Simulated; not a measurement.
Md III, 99 electrons, occupied as [Rn] 5f13 (the NIST ground configuration).

Calculated with a radial shooting solver on a logarithmic mesh with Libxc functionals: scalar-relativistic Kohn-Sham, PBE, spin-unpolarised, spherical densities, finite nucleus; Fermi nuclear charge, rms radius 5.89 fm (estimated from 0.836 A^(1/3) + 0.57 fm); hard spherical wall at 3.5 bohr.

Energy parts (hartree):
part                       energy
total                 -35607.5127
kinetic                43750.4270
electron-nucleus      -91838.0838
Hartree                13040.9309
exchange-correlation    -560.7869

Orbitals (lengths in bohr, moments of r in powers of bohr):
[
 {"orbital": "1s", "occ.": "2", "eigenvalue (hartree)": "-5373.536", "<r^2>": "0.0001988", "<r^4>": "1.171e-07", "<1/r>": "146.7"},
 {"orbital": "2s", "occ.": "2", "eigenvalue (hartree)": "-1042.987", "<r^2>": "0.002931", "<r^4>": "0.00001525", "<1/r>": "34.66"},
 {"orbital": "2p", "occ.": "6", "eigenvalue (hartree)": "-834.5291", "<r^2>": "0.002774", "<r^4>": "0.00001547", "<1/r>": "27.27"},
 {"orbital": "3s", "occ.": "2", "eigenvalue (hartree)": "-271.1988", "<r^2>": "0.01883", "<r^4>": "0.0005362", "<1/r>": "12.64"},
 {"orbital": "3p", "occ.": "6", "eigenvalue (hartree)": "-214.5315", "<r^2>": "0.02105", "<r^4>": "0.0006937", "<1/r>": "10.60"},
 {"orbital": "3d", "occ.": "10", "eigenvalue (hartree)": "-172.2738", "<r^2>": "0.01770", "<r^4>": "0.0005440", "<1/r>": "9.713"},
 {"orbital": "4s", "occ.": "2", "eigenvalue (hartree)": "-72.93242", "<r^2>": "0.08519", "<r^4>": "0.01034", "<1/r>": "5.542"},
 {"orbital": "4p", "occ.": "6", "eigenvalue (hartree)": "-54.49528", "<r^2>": "0.1023", "<r^4>": "0.01517", "<1/r>": "4.740"},
 {"orbital": "4d", "occ.": "10", "eigenvalue (hartree)": "-38.39055", "<r^2>": "0.1105", "<r^4>": "0.01859", "<1/r>": "4.273"},
 {"orbital": "4f", "occ.": "14", "eigenvalue (hartree)": "-22.20804", "<r^2>": "0.1041", "<r^4>": "0.01866", "<1/r>": "3.933"},
 {"orbital": "5s", "occ.": "2", "eigenvalue (hartree)": "-17.10259", "<r^2>": "0.3458", "<r^4>": "0.1667", "<1/r>": "2.571"},
 {"orbital": "5p", "occ.": "6", "eigenvalue (hartree)": "-11.17498", "<r^2>": "0.4486", "<r^4>": "0.2860", "<1/r>": "2.176"},
 {"orbital": "5d", "occ.": "10", "eigenvalue (hartree)": "-5.64055", "<r^2>": "0.6054", "<r^4>": "0.5517", "<1/r>": "1.827"},
 {"orbital": "5f", "occ.": "13", "eigenvalue (hartree)": "-0.64657", "<r^2>": "1.346", "<r^4>": "3.425", "<1/r>": "1.256"},
 {"orbital": "6s", "occ.": "2", "eigenvalue (hartree)": "-2.73104", "<r^2>": "1.695", "<r^4>": "4.119", "<1/r>": "1.078"},
 {"orbital": "6p", "occ.": "6", "eigenvalue (hartree)": "-1.39110", "<r^2>": "2.625", "<r^4>": "9.638", "<1/r>": "0.8312"},
 {"orbital": "6d", "occ.": "0", "eigenvalue (hartree)": "-0.23554", "<r^2>": "4.059", "<r^4>": "21.00", "<1/r>": "0.6289"},
 {"orbital": "7s", "occ.": "0", "eigenvalue (hartree)": "-0.08421", "<r^2>": "5.127", "<r^4>": "32.30", "<1/r>": "0.6017"},
 {"orbital": "7p", "occ.": "0", "eigenvalue (hartree)": "0.59298", "<r^2>": "5.316", "<r^4>": "36.31", "<1/r>": "0.6264"}
]

The highest occupied level is 5f at -17.594 eV. Summed over all electrons, <r^2> = 49.79 bohr^2, which gives a Langevin (diamagnetic) susceptibility term of -39.4 x 10^-6 cm^3/mol. The density falls to 0.001 e/bohr^3 at r = 3.14 bohr.

Timing: the run behind this took 0.16 s (wall time) on one thread (processor not recorded).
